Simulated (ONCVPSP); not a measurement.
# Transferability test, ONCV potential for neptunium

| Item | Value |
| --- | --- |
| Element | neptunium (Np) |
| Generator | ONCVPSP 4.0.1 |
| Type | optimised norm-conserving Vanderbilt (ONCV) |
| Functional | PW91 |
| Relativity | non-relativistic |
| Frozen core | [Xe] 4f14 5d10 |
| Valence charge | 15 |
| Reference configuration | 5f4 6s2 6p6 6d1 7s2 |
| Partial waves | 6s+7s: rc 2.50 bohr, ncon 4, nbas 8, qcut 5.4 1/bohr, 2 projectors; 6p: rc 2.65 bohr, ncon 4, nbas 7, qcut 5 1/bohr, 2 projectors, debl 0.6 Ha; 6d: rc 4.00 bohr, ncon 5, nbas 10, qcut 4 1/bohr, 1 projector; 5f: rc 1.20 bohr, ncon 4, nbas 7, qcut 10.7 1/bohr, 2 projectors, debl 2.8 Ha |
| Local potential | polynomial inside 0.85 bohr (lpopt 3, dvloc0 6 Ha) |
| Core correction | polynomial model core, fcfact 0.5 |

In the p channel the program set the typed energies aside and used -0.840, 0.250 Ha.

Energies are relative to the spin-unpolarised reference configuration 5f4 6s2 6p6 6d1 7s2; without spin polarisation the order of configurations can differ from experiment.

| valence configuration | charge | ΔE all-electron (eV) | error AE − PS (meV) |
| --- | --- | --- | --- |
| 5f4 6s2 6p6 6d1 7s1 | +1 | 5.695 | -0.2 |
| 5f4 6s2 6p6 6d1 7s0 | +2 | 16.090 | -1.5 |
| 5f4 6s2 6p6 6d0 7s0 | +3 | 35.460 | +5.7 |
| 5f3 6s2 6p6 6d1 7s2 | +1 | 17.130 | -71 |

Note: ghosts flagged at negative energy: s at -421.2 eV, p at -146.1 eV, d at -62.6 eV; GHOST(+) flagged for s at 96.1 eV. A true bound ghost makes a file unfit for plane-wave use.

Run time: the ONCVPSP run behind this took 5.7 s on one thread (processor not recorded).
